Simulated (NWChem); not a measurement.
System: AlAsH6; SMILES of its parts [AlH3].[AsH3]

Excerpt of the output:

```
             Northwest Computational Chemistry Package (NWChem) 7.3.0
             --------------------------------------------------------

 C3  symmetry detected

                             Geometry "geometry" -> ""
                             -------------------------

 Output coordinates in angstroms (scale by  1.889725989 to convert to a.u.)

  No.       Tag          Charge          X              Y              Z
 ---- ---------------- ---------- -------------- -------------- --------------
    1 Al                  13.0000     0.00000000     0.00000000    -1.85536568
    2 H                    1.0000    -0.01949451     1.59085826    -2.03177131
    3 H                    1.0000     1.38747092    -0.77854639    -2.03177131
    4 H                    1.0000    -1.36797642    -0.81231187    -2.03177131
    5 As                  33.0000     0.00000000     0.00000000     0.77683367
    6 H                    1.0000    -1.14940522     0.63076989     1.52651895
    7 H                    1.0000     1.12096536     0.68002918     1.52651895
    8 H                    1.0000     0.02843986    -1.31079907     1.52651895

 Effective nuclear repulsion energy (a.u.)     158.1914845275

      Symmetry information
      --------------------

 Group name             C3
 Group number              5
 Group order               3
 No. of unique centers     4

                                 NWChem DFT Module
                                 -----------------

 Summary of "ao basis" -> "ao basis" (spherical)
 ------------------------------------------------------------------------------
       Tag                 Description            Shells   Functions and Types
 ---------------- ------------------------------  ------  ---------------------
 Al                         def2-svp                 8       18   4s3p1d
 H                          def2-svp                 3        5   2s1p
 As                         def2-svp                12       32   5s4p3d

      Symmetry analysis of basis
      --------------------------

        a          30
        e+         25
        e-         25

  Rotation of axis

            General Information
            -------------------
          SCF calculation type: DFT
          Wavefunction type:  closed shell.
          No. of atoms     :     8
          No. of electrons :    52
           Alpha electrons :    26
            Beta electrons :    26
          Charge           :     0
          Spin multiplicity:     1
          Use of symmetry is: on ; symmetry adaption is: on
          Maximum number of iterations: 150
          AO basis - number of functions:    80
                     number of shells:    38
          Convergence on energy requested:  1.00D-06
          Convergence on density requested:  1.00D-05
          Convergence on gradient requested:  5.00D-04

              XC Information
              --------------
                        M06-L Method XC Functional
                         M06-L Exchange Functional  1.000
                       M06-L Correlation Potential  1.000

             Grid Information
             ----------------
          Grid used for XC integration:  medium
          Radial quadrature: Mura-Knowles
          Angular quadrature: Lebedev.
          Tag              B.-S. Rad. Rad. Pts. Rad. Cut. Ang. Pts.
          ---              ---------- --------- --------- ---------
          Al                  1.25       88          10.0       590
          H                   0.35       45          12.0       434
          As                  1.15      112          10.0       590
          Grid pruning is: on
          Number of quadrature shells:   290
          Spatial weights used:  Erf1

      Superposition of Atomic Density Guess
      -------------------------------------

 Sum of atomic energies:       -2478.64671803

      Non-variational initial energy
      ------------------------------

 Total energy =   -2479.092115
 1-e energy   =   -3768.856263
 2-e energy   =    1131.572663
 HOMO         =      -0.333253
 LUMO         =       0.045270

      Symmetry analysis of molecular orbitals - initial
      -------------------------------------------------

  Numbering of irreducible representations:

     1 a           2 e+          3 e-

  Orbital symmetries:

     1 a           2 a           3 a           4 a           5 e+
     6 e+          7 a           8 a           9 e+         10 e+
    11 a          12 e+         13 e+         14 a          15 e+
    16 e+         17 a          18 e+         19 e+         20 a
    21 a          22 e+         23 e+         24 e+         25 e+
    26 a          27 a          28 e+         29 e+         30 a
    31 e+         32 e+         33 a          34 a          35 a
    36 e+

     ---------------------------------------------
      Total Density - Mulliken Population Analysis
     ---------------------------------------------

    Atom       Charge   Shell Charges
 -----------   ------   -------------------------------------------------------
    1 Al  13    12.59   2.00  1.99  0.95  0.23  5.93  0.75  0.63  0.10
    2 H    1     1.24   0.72  0.51  0.01
    3 H    1     1.24   0.72  0.51  0.01
    4 H    1     1.24   0.72  0.51  0.01
    5 As  33    32.86   2.00  2.00  2.00  1.20  0.40  6.00  5.98  1.49  1.75  8.17  1.78  0.10
    6 H    1     0.94   0.63  0.30  0.01
    7 H    1     0.94   0.63  0.30  0.01
    8 H    1     0.94   0.63  0.30  0.01

   convergence    iter        energy       DeltaE   RMS-Dens  Diis-err
 ---------------- ----- ----------------- --------- --------- ---------
 d= 0,ls=0.0,diis     1  -2481.4315275594 -2.64D+03  9.49D-03  1.61D-01
 d= 0,ls=0.0,diis     2  -2481.4592620000 -2.77D-02  4.19D-03  2.49D-02
 d= 0,ls=0.0,diis     3  -2481.4535272878  5.73D-03  2.27D-03  1.17D-02
 d= 0,ls=0.0,diis     4  -2481.4556309529 -2.10D-03  1.24D-03  1.12D-03
 d= 0,ls=0.0,diis     5  -2481.4559876445 -3.57D-04  1.17D-03  1.91D-04
  Resetting Diis
 d= 0,ls=0.0,diis     6  -2481.4560618178 -7.42D-05  1.78D-04  1.33D-05
 d= 0,ls=0.0,diis     7  -2481.4560654176 -3.60D-06  2.79D-05  1.10D-06
 d= 0,ls=0.0,diis     8  -2481.4560654248 -7.18D-09  1.35D-05  1.07D-06
 d= 0,ls=0.0,diis     9  -2481.4560656332 -2.08D-07  1.37D-06  2.64D-08

         Total DFT energy =    -2481.456065633169
      One electron energy =    -3769.373498835042
           Coulomb energy =     1233.622194058010
    Exchange-Corr. energy =     -103.896245383671
 Nuclear repulsion energy =      158.191484527534

 Numeric. integr. density =       52.000016894430

                  Occupations of the irreducible representations
                  ----------------------------------------------

                     irrep           alpha         beta
                     --------     --------     --------
                     a                12.0         12.0
                     e+               14.0         14.0
                     e-                0.0          0.0

                       DFT Final Molecular Orbital Analysis
                       ------------------------------------

 Vector   24  Occ=2.000000D+00  E=-2.867121D-01  Symmetry=a
              MO Center= -1.3D-16,  6.5D-16, -4.7D-01, r^2= 4.1D+00
   Bfn.  Coefficient  Atom+Function         Bfn.  Coefficient  Atom+Function
  ----- ------------  ---------------      ----- ------------  ---------------
    50      0.363211  5 As pz                47      0.347988  5 As pz
    37     -0.322400  5 As s                  3      0.245864  1 Al s
    44     -0.210189  5 As pz                38     -0.200821  5 As s
    36      0.191061  5 As s                  2      0.139805  1 Al s
    19      0.140008  2 H  s                 24      0.140008  3 H  s

 Vector   25  Occ=2.000000D+00  E=-2.546661D-01  Symmetry=e+
              MO Center= -2.4D-02, -6.0D-01, -1.9D+00, r^2= 2.8D+00
   Bfn.  Coefficient  Atom+Function         Bfn.  Coefficient  Atom+Function
  ----- ------------  ---------------      ----- ------------  ---------------
    29     -0.319904  4 H  s                 24      0.310354  3 H  s
    30     -0.253729  4 H  s                  8      0.249212  1 Al px
    25      0.246179  3 H  s                  5     -0.155987  1 Al px
    11      0.142584  1 Al px                14     -0.060681  1 Al d -2
    72     -0.051948  7 H  s                 67      0.050858  6 H  s

 Vector   26  Occ=2.000000D+00  E=-2.546661D-01  Symmetry=e+
              MO Center=  2.4D-02,  6.0D-01, -1.9D+00, r^2= 2.8D+00
   Bfn.  Coefficient  Atom+Function         Bfn.  Coefficient  Atom+Function
  ----- ------------  ---------------      ----- ------------  ---------------
    19      0.363880  2 H  s                 20      0.288622  2 H  s
     9      0.249212  1 Al py                24     -0.190211  3 H  s
    29     -0.173669  4 H  s                  6     -0.155987  1 Al py
    25     -0.150850  3 H  s                 12      0.142584  1 Al py
    30     -0.137773  4 H  s                 18     -0.060681  1 Al d  2

 Vector   27  Occ=0.000000D+00  E=-2.192556D-02  Symmetry=e+
              MO Center=  7.3D-02, -5.0D-02,  7.5D-01, r^2= 3.6D+00
   Bfn.  Coefficient  Atom+Function         Bfn.  Coefficient  Atom+Function
  ----- ------------  ---------------      ----- ------------  ---------------
    49      0.936086  5 As py                77      0.800763  8 H  s
    72     -0.756443  7 H  s                 48      0.455543  5 As px
    46      0.278680  5 As py                76      0.255218  8 H  s
    71     -0.240914  7 H  s                 20     -0.175143  2 H  s
    43     -0.171647  5 As py                30      0.161579  4 H  s

 Vector   28  Occ=0.000000D+00  E=-2.192556D-02  Symmetry=e+
              MO Center= -7.3D-02,  5.0D-02,  7.5D-01, r^2= 3.6D+00
   Bfn.  Coefficient  Atom+Function         Bfn.  Coefficient  Atom+Function
  ----- ------------  ---------------      ----- ------------  ---------------
    48      0.936086  5 As px                67      0.899053  6 H  s
    72     -0.487908  7 H  s                 49     -0.455543  5 As py
    77     -0.411145  8 H  s                 66      0.286442  6 H  s
    45      0.278680  5 As px                25     -0.194406  3 H  s
    42     -0.171647  5 As px                71     -0.155609  7 H  s

 Vector   29  Occ=0.000000D+00  E=-8.484762D-03  Symmetry=a
              MO Center=  1.7D-14,  5.0D-14, -6.2D-01, r^2= 7.1D+00
   Bfn.  Coefficient  Atom+Function         Bfn.  Coefficient  Atom+Function
  ----- ------------  ---------------      ----- ------------  ---------------
    38      1.261200  5 As s                 13     -0.841455  1 Al pz
    37      0.583875  5 As s                 67     -0.581806  6 H  s
    72     -0.581806  7 H  s                 77     -0.581806  8 H  s
     4     -0.349006  1 Al s                 36     -0.315329  5 As s
    10     -0.250471  1 Al pz                 7      0.146149  1 Al pz

     ---------------------------------------------
      Total Density - Mulliken Population Analysis
     ---------------------------------------------

    Atom       Charge   Shell Charges
 -----------   ------   -------------------------------------------------------
    1 Al  13    12.43   2.00  1.99  0.93  0.08  5.92  0.89  0.49  0.12
    2 H    1     1.24   0.71  0.52  0.01
    3 H    1     1.24   0.71  0.52  0.01
    4 H    1     1.24   0.71  0.52  0.01
    5 As  33    32.92   2.00  2.00  2.00  1.33  0.33  6.00  5.98  1.64  1.55  8.15  1.77  0.17
    6 H    1     0.97   0.73  0.23  0.02
    7 H    1     0.97   0.73  0.23  0.02
    8 H    1     0.97   0.73  0.23  0.02

     -------------------------------------------
      Total Density - Lowdin Population Analysis
     -------------------------------------------

    Atom       Charge   Shell Charges
 -----------   ------   -------------------------------------------------------
    1 Al  13    12.84   2.00  1.94  0.62  0.32  5.81  0.98  0.94  0.22
    2 H    1     1.17   0.64  0.52  0.01
    3 H    1     1.17   0.64  0.52  0.01
    4 H    1     1.17   0.64  0.52  0.01
    5 As  33    32.57   2.00  2.00  1.94  0.93  0.45  5.99  5.81  1.66  1.64  7.83  2.02  0.31
    6 H    1     1.02   0.62  0.36  0.04
    7 H    1     1.02   0.62  0.36  0.04
    8 H    1     1.02   0.62  0.36  0.04

     Multipole analysis of the density
     ---------------------------------

     L   x y z        total         alpha         beta         nuclear
     -   - - -        -----         -----         ----         -------
     0   0 0 0     -0.000000    -26.000000    -26.000000     52.000000

     1   1 0 0      0.000000      0.000000      0.000000     -0.000000
     1   0 1 0     -0.000000     -0.000000     -0.000000      0.000000
     1   0 0 1      1.568639      0.784320      0.784320      0.000000

     2   2 0 0    -27.957406    -25.362041    -25.362041     22.766676
     2   1 1 0      0.000000      0.000000      0.000000      0.000000
     2   1 0 1      0.000000      0.000000      0.000000      0.000000
     2   0 2 0    -27.957406    -25.362041    -25.362041     22.766676
     2   0 1 1     -0.000000     -0.000000     -0.000000      0.000000
     2   0 0 2    -27.677267   -163.895748   -163.895748    300.114230
```

Level: M06-L/def2-SVP. The geometry was optimised at PBE0/def2-SVP.

Q: Reconstruct the input file.

A: This is not unique; one that fits is the input that was run:
```
start job
memory heap 200 mb stack 900 mb global 1100 mb
geometry units angstroms noautoz
  Al    -0.000045     1.930722    -0.184481
  H      0.017369     2.567150     1.284150
  H      1.368208     1.863486    -1.012550
  H     -1.386909     1.867137    -0.981348
  As     0.004387    -0.585121     0.589462
  H     -1.129018    -1.109586     1.438800
  H      1.141822    -1.108241     1.434240
  H      0.002893    -1.687144    -0.443267
end
basis spherical
  * library def2-svp
end
dft
  xc m06-l
  iterations 150
  mulliken
end
task dft energy
```
